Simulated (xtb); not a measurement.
xtb input (GFN2-xTB):

```bash
xtb mol.xyz --gfn 2 --ohess tight --chrg -1 --uhf 1
```
mol.xyz:
```
4

V      0.17369089    -0.17573480    -0.37164043
O     -1.07151398    -0.92791334     0.03106342
O     -0.23939426     1.31791915    -0.55259272
F      1.20150408    -0.19087505     0.85332975
```

Output:

```
           -------------------------------------------------
          |                Calculation Setup                |
           -------------------------------------------------

           -------------------------------------------------
          |                 G F N 2 - x T B                 |
           -------------------------------------------------

        Reference                      10.1021/acs.jctc.8b01176
      * Hamiltonian:
        H0-scaling (s, p, d)           1.850000    2.230000    2.230000
        zeta-weighting                 0.500000
      * Dispersion:
        s8                             2.700000
        a1                             0.520000
        a2                             5.000000
        s9                             5.000000
      * Repulsion:
        kExp                           1.500000    1.000000
        rExp                           1.000000
      * Coulomb:
        alpha                          2.000000
        third order                    shell-resolved
        anisotropic                    true
        a3                             3.000000
        a5                             4.000000
        cn-shift                       1.200000
        cn-exp                         4.000000
        max-rad                        5.000000

          ...................................................
          :                      SETUP                      :
          :.................................................:
          :  # basis functions                  22          :
          :  # atomic orbitals                  21          :
          :  # shells                            9          :
          :  # electrons                        25          :
          :  max. iterations                   250          :
          :  Hamiltonian                  GFN2-xTB          :
          :  restarted?                      false          :
          :  GBSA solvation                  false          :
          :  PC potential                    false          :
          :  electronic temp.          300.0000000     K    :
          :  accuracy                    1.0000000          :
          :  -> integral cutoff          0.2500000E+02      :
          :  -> integral neglect         0.1000000E-07      :
          :  -> SCF convergence          0.1000000E-05 Eh   :
          :  -> wf. convergence          0.1000000E-03 e    :
          :  Broyden damping             0.4000000          :
          :  net charge                         -1          :
          :  unpaired electrons                  1          :
          ...................................................

 iter      E             dE          RMSdq      gap      omega  full diag
   1     -9.9823039 -0.998230E+01  0.366E+01    0.98       0.0  T
   2    -12.6226940 -0.264039E+01  0.308E+01    0.78       1.0  T
   3    -13.8019960 -0.117930E+01  0.186E+01    1.01       1.0  T
   4    -15.0332289 -0.123123E+01  0.124E+01    1.54       1.0  T
   5    -15.0745322 -0.413034E-01  0.811E+00    1.33       1.0  T
   6    -14.8814024  0.193130E+00  0.761E+00    1.26       1.0  T
[...]
 q only:       -2.025      -1.330      -1.482      -3.975       3.097       3.507
  q+dip:       -2.049      -1.160      -1.238      -3.957       2.958       3.287
   full:       -2.155      -1.716      -2.023      -4.540       3.712       4.178

           -------------------------------------------------
          |                Geometry Summary                 |
           -------------------------------------------------

      molecular mass/u    :      101.9386780
   center of mass at/Å    :        0.0546306      -0.0025723       0.0134473
  moments of inertia/u·Å² :        0.5356910E+02   0.7807650E+02   0.1316456E+03
rotational constants/cm⁻¹ :        0.3146895E+00   0.2159117E+00   0.1280531E+00

 * 3 selected distances

     #   Z          #   Z                                           value/Å
     1  23 V        2   8 O                                       1.5397129
     1  23 V        3   8 O                                       1.5394279 (min)
     1  23 V        4   9 F                                       1.7191347 (max)

 * 2 distinct bonds (by element types)

   Z      Z             #   av. dist./Å        max./Å        min./Å
   8 O   23 V           2     1.5395704     1.5397129     1.5394279
   9 F   23 V           1     1.7191347     1.7191347     1.7191347

           -------------------------------------------------
          |               Frequency Printout                |
           -------------------------------------------------
 projected vibrational frequencies (cm⁻¹)
eigval :       -0.00    -0.00    -0.00     0.00     0.00     0.00
eigval :      179.00   208.34   293.19   458.10   889.89   968.89
 reduced masses (amu)
   1: 27.40   2: 27.27   3: 27.30   4: 27.30   5: 21.23   6: 22.89   7: 33.83   8: 24.00
   9: 19.38  10: 26.47  11: 22.06  12: 26.68
 IR intensities (km·mol⁻¹)
   1:  3.71   2:  7.89   3:  7.13   4: 11.77   5:  6.02   6:  0.83   7:176.16   8: 23.74
   9: 14.89  10: 89.39  11: 53.23  12: 79.31
 Raman intensities (Ä⁴*amu⁻¹)
   1:  0.00   2:  0.00   3:  0.00   4:  0.00   5:  0.00   6:  0.00   7:  0.00   8:  0.00
   9:  0.00  10:  0.00  11:  0.00  12:  0.00
 output can be read by thermo (or use thermo option).
 writing <g98.out> molden fake output.
 recommended (thermochemical) frequency scaling factor: 1.0
           -------------------------------------------------
          |             Thermodynamic Functions             |
           -------------------------------------------------

c2v symmetry found (for desy threshold:  0.10E+00) used in thermo

          ...................................................
          :                      SETUP                      :
          :.................................................:
          :  # frequencies                           6      :
          :  # imaginary freq.                       0      :
          :  linear?                             false      :
Note: The following floating-point exceptions are signalling: IEEE_UNDERFLOW_FLAG IEEE_DENORMAL
normal termination of xtb
          :  only rotor calc.                    false      :
          :  symmetry                              c2v      :
          :  rotational number                       2      :
          :  scaling factor                  1.0000000      :
          :  rotor cutoff                   50.0000000 cm⁻¹ :
          :  imag. cutoff                  -20.0000000 cm⁻¹ :
          :.................................................:

    mode    ω/cm⁻¹     T·S(HO)/kcal·mol⁻¹    T·S(FR)/kcal·mol⁻¹   T·S(vib)
   ------------------------------------------------------------------------
       1    179.00    -0.69731 ( 99.39%)    -0.67841 (  0.61%)    -0.69720
       2    208.34    -0.61365 ( 99.67%)    -0.63350 (  0.33%)    -0.61371
       3    293.19    -0.43396 ( 99.92%)    -0.53237 (  0.08%)    -0.43404
   ------------------------------------------------------------------------

   temp. (K)  partition function   enthalpy   heat capacity  entropy
                                   cal/mol     cal/K/mol   cal/K/mol   J/K/mol
 298.15  VIB   4.14                 1208.321      7.644      6.876
         ROT  0.283E+05              888.752      2.981     23.354
         INT  0.117E+06             2097.073     10.624     30.230
         TR   0.996E+27             1481.254      4.968     39.757
         TOT                        3578.3270    15.5926    69.9876   292.8282

       T/K    H(0)-H(T)+PV         H(T)/Eh          T*S/Eh         G(T)/Eh
   ------------------------------------------------------------------------
    298.15    0.570243E-02    0.125310E-01    0.332534E-01   -0.207223E-01
   ------------------------------------------------------------------------

         :::::::::::::::::::::::::::::::::::::::::::::::::::::
         ::                  THERMODYNAMIC                  ::
         :::::::::::::::::::::::::::::::::::::::::::::::::::::
         :: total free energy         -15.119624843332 Eh   ::
         ::.................................................::
         :: total energy              -15.098902497880 Eh   ::
         :: zero point energy           0.006828599040 Eh   ::
         :: G(RRHO) w/o ZPVE           -0.027550944492 Eh   ::
         :: G(RRHO) contrib.           -0.020722345452 Eh   ::
         :::::::::::::::::::::::::::::::::::::::::::::::::::::

optimized geometry written to: xtbopt.xyz

           -------------------------------------------------
          | TOTAL ENERGY              -15.098902497880 Eh   |
          | TOTAL ENTHALPY            -15.086371471826 Eh   |
          | TOTAL FREE ENERGY         -15.119624843332 Eh   |
          | GRADIENT NORM               0.000325870000 Eh/α |
          | HOMO-LUMO GAP               1.653586035329 eV   |
           -------------------------------------------------

------------------------------------------------------------------------
------------------------------------------------------------------------
 total:
 SCF:
 ANC optimizer:
 analytical hessian:
```
